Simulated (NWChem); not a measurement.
|  | SMILES | formula | geometry optimised at |
|---|---|---|---|
| A | C=C(F)C[SiH3] | C3H7FSi | B3LYP/6-31G* (spherical d) |
| B | CC(F)(F)Cl | C2H3ClF2 | PBE-D3(BJ)/def2-SVP |
| C | N[Si]OC | CH5NOSi, singlet | PBE0/def2-SVP |
| D | FC(F)C(F)F | C2H2F4 | PBE0/def2-SVP |

Task: Rank by dipole moment, lowest first, as NWChem gives it at PBE/6-31G*. Flexible species stand in one conformer each, which need not be the lowest.

Result: D (0.00 D), A (1.37 D), B (2.10 D), C (3.22 D)
